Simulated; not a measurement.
Reactions of C2H8BGa (`B[CH2][GaH][CH3]`).

Gas-phase electronic energies from the program, PBE0-D4/def2-TZVP geometries. CCSD(T)/CBS adds triple-zeta CCSD(T) − MP2 to the extrapolated MP2 energy (def2 sets, frozen cores). This one scheme is used for every species. Functionals use def2-TZVPP. Triplets are unrestricted, without spin–orbit coupling. For Ga, V outer-core shells are correlated without core-valence functions, which leaves a few kJ/mol of doubt a bond. Scalar relativity is left out up to krypton. Each species was taken in one conformer, which may not be the lowest.

```tsv
reaction	PBE0-D4 (kJ/mol)	r2SCAN-D4 (kJ/mol)	ωB97X-V (kJ/mol)
`B[CH2][GaH][CH3]` + `Cl[SiH]1N[SiH2]1` → `BN1[SiH2][SiH]1Cl` + `[CH3][GaH][CH3]`	-71	-71	-76
`B[CH2][GaH][CH3]` + `O[SiH3]` → `BO[SiH3]` + `[CH3][GaH][CH3]`	-92	-94	-101
`B[CH2][GaH][CH3]` + `C[SiH3]` → `BC[SiH3]` + `[CH3][GaH][CH3]`	24	25	21
`B[CH2][GaH][CH3]` + H₂ → `B[CH2][GaH2]` + CH₄	-32	-30	-35
`B[CH2][GaH][CH3]` → `[BH2][GaH][CH3]` + `[CH2]` (triplet)	523	506	532
`B[CH2][GaH][CH3]` + `[NH]=[V]([NH2])([NH2])[NH2]` → `C[N]=[V]([NH2])([NH2])[NH2]` + `B[CH2][GaH2]`	37	40	39
`B[CH2][GaH][CH3]` + NH₃ → `[CH3][GaH][NH2]` + `BC`	-21	-26	-31
`B[CH2][GaH][CH3]` + `CC(O)F` → `[CH3][GaH][F]` + `BCC(C)O`	-67	-69	-78
`B[CH2][GaH][CH3]` + `C=N` → `C=[N][GaH][CH3]` + `BC`	-2	-8	-7
`B[CH2][GaH][CH3]` + `O[SiH](O)F` → `B[Si](O)(O)F` + `[CH3][GaH][CH3]`	72	75	67
```

Question: Give the CCSD(T)/CBS values in the same order. (Best estimate.)

Answer: Computed: -73, -96, 24, -27, 527, 43, -26, -76, -1, 73 kJ/mol.

Largest T1 diagnostic: 0.032, for `[NH]=[V]([NH2])([NH2])[NH2]`, so its coupled-cluster energy is less sure.

Wall-clock times of runs on species here (2 to 15 atoms): PBE0-D4/def2-TZVPP single point (25 runs), 0.05 to 10 s each on 2 to 4 threads, plus one NVIDIA H100 GPU for one of the runs; PBE0-D4/def2-TZVP vibrational analysis (22 runs), 0.15 s to 3.9 min each on 2 to 4 threads, plus one NVIDIA H100 GPU for 2 of the runs. They ran on various AMD EPYC, Arm Neoverse and Intel Xeon processors (where recorded). Some hosts and some GPUs were shared with other jobs. The program was a development build.
